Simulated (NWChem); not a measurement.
System: B2H6; SMILES of its parts B.B

```xyz
8

B      0.0000     0.8845     0.0000
B      0.0000    -0.8845     0.0000
H      0.0000     0.0000     0.9758
H      1.0409     1.4628     0.0000
H     -1.0409     1.4628     0.0000
H      0.0000     0.0000    -0.9758
H      1.0409    -1.4628     0.0000
H     -1.0409    -1.4628     0.0000
```
Atoms are numbered in this order, from 1.

All runs: NWChem. The geometry was optimised at B3LYP/6-31G* (spherical d). Level BLYP/def2-SVP: single points from the atomic guess with DIIS by default; each run changes one setting, and all converged runs end within 0.3 mHa of each other. cgmin counts macro-iterations, each dearer than a DIIS step.

```json
[
 {"setting": "defaults", "SCF iterations": "6"},
 {"setting": "DIIS on 20 Fock matrices", "SCF iterations": "6"},
 {"setting": "level shift of 0.5 Ha throughout", "SCF iterations": "9"},
 {"setting": "quadratically convergent solver (cgmin)", "SCF iterations": "4"},
 {"setting": "DIIS on 3 Fock matrices", "SCF iterations": "6"},
 {"setting": "core-Hamiltonian guess", "SCF iterations": "8"}
]
```
